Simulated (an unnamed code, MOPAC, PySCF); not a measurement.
Two spin states of each member, B-XY, Y = hydroxy. Isolated molecules, 0 K electronic values unless said otherwise. Strings in code marks are SMILES.

Quantity: adiabatic spin-state energy, in eV. Coupled cluster starts from unrestricted HF for open shells and from restricted HF for singlets. Semi-empirical values (MOPAC) are differences of heats of formation. Levels without diffuse functions put anions too high. The triplet of such an anion may bind its outer electron weakly or not at all. With diffuse functions it can then resemble the neutral radical plus a loose electron, so the gap depends strongly on the basis and need not be a valence singlet–triplet gap.

Level 1: frozen-core SC-NEVPT2@CASSCF(2e,2o)/aug-cc-pVTZ // B3LYP-D3(BJ)/def2-TZVPD (unnamed code)
Level 2: BLYP/aug-cc-pVTZ // B3LYP-D3(BJ)/def2-TZVPD (unnamed code)
Level 3: M06-2X/6-31G* // B3LYP-D3(BJ)/def2-TZVPD (PySCF)
Level 4: AM1 // B3LYP-D3(BJ)/def2-TZVPD (MOPAC)

```json
[
 {"species": "`[BH-]O`: multiplicity 3 minus multiplicity 1", "level 1": "0.52", "level 2": "___", "level 3": "___", "level 4": "3.08"},
 {"species": "`C=C[B-]O`: multiplicity 3 minus multiplicity 1", "level 1": "1.03", "level 2": "0.47", "level 3": "0.011", "level 4": "___"},
 {"species": "`N[B-]O`: multiplicity 3 minus multiplicity 1", "level 1": "0.61", "level 2": "0.77", "level 3": "2.98", "level 4": "3.25"}
]
```

Complete the blanks.


- `[BH-]O`: multiplicity 3 minus multiplicity 1, level 2: 0.58
- `[BH-]O`: multiplicity 3 minus multiplicity 1, level 3: 1.42
- `C=C[B-]O`: multiplicity 3 minus multiplicity 1, level 4: 0.66
